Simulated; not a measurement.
Results of a calculation; reference values are marked as such.
All-electron atom: Md23+ in [Xe] 4f14 5d10. Code: a radial shooting solver on a logarithmic mesh with Libxc functionals. Model: scalar-relativistic Kohn-Sham, PBE, spin-polarised, spherical densities, finite nucleus; Fermi nuclear charge, rms radius 5.89 fm (estimated from 0.836 A^(1/3) + 0.57 fm).

X-ray form factor f0, the Fourier transform of the density (f0(0) = 78):

sin(theta)/lambda (1/angstrom),f0 (electrons)
0.05,77.783
0.1,77.139
0.15,76.089
0.2,74.666
0.25,72.912
0.3,70.880
0.4,66.204
0.5,61.098
0.6,55.971
0.8,46.765
1,39.629
1.25,33.124
1.5,28.139
2,20.571

Cost: the run behind this needed 0.26 s (wall time) on one thread (processor not recorded).
